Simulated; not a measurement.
Program: an electronic-structure code. Geometries: PBE0-D4/def2-TZVP. ΔE: electronic, gas phase. CBS: MP2 limit from def2 TZ/QZ plus the TZ coupled-cluster correction, frozen cores. This one scheme is used for every species. Functionals use def2-TZVPP. One conformer a species, not always the lowest.

`BC#CN` + `[OH][AlH2]` → `BC#C[O][AlH2]` + NH₃  (substitution at a C–N bond)

```csv
level,ΔE (eV)
r2SCANh,0.49
HF/CBS(def2),0.36
```

**Question.** What does CCSD(T)/CBS give? (Best estimate.)

**Answer.** The program gave: +0.39 eV. The listed levels differ from it by 0.10, -0.03 eV.

**Question.** What do rigid-rotor, harmonic-oscillator terms from PBE0-D4/def2-TZVP frequencies (298.15 K, 1 bar) make of the CCSD(T)/CBS value? (Estimate.)

**Answer.** Computed: ΔZPE = -0.02 eV, ΔH = +0.39 eV, ΔS = 9 J/(mol·K), ΔG = +0.37 eV. Modes under 50 cm⁻¹ make the entropy rough.

Largest T1 diagnostic among the species: 0.015.

Leaving LDA and LC-ωPBE aside and taking each functional with its dispersion term where it has one, the values, not all of them listed here, spread over 0.07 eV, from BHLYP-D4 to PBE-D4. LDA lies +0.09 eV from PBE without D4. From BLYP to BHLYP (50 % exact exchange), in def2-TZVPP and without D4, ΔE moves by −0.04 eV.

CCSD(T)/CBS has its own doubt, a few kJ/mol and more with outer-core shells, so smaller differences from it don't rank the levels.

Wall times of runs on species here (4 to 9 atoms): PBE0-D4/def2-TZVPP single point (4 runs), 0.46 to 3.6 s each; PBE0-D4/def2-TZVP vibrational analysis (4 runs), 7.5 s to 2.7 min each. They ran on 2 threads of various AMD EPYC and Arm Neoverse processors (where recorded). Some hosts were shared, so the times are rough. The program was a development build.
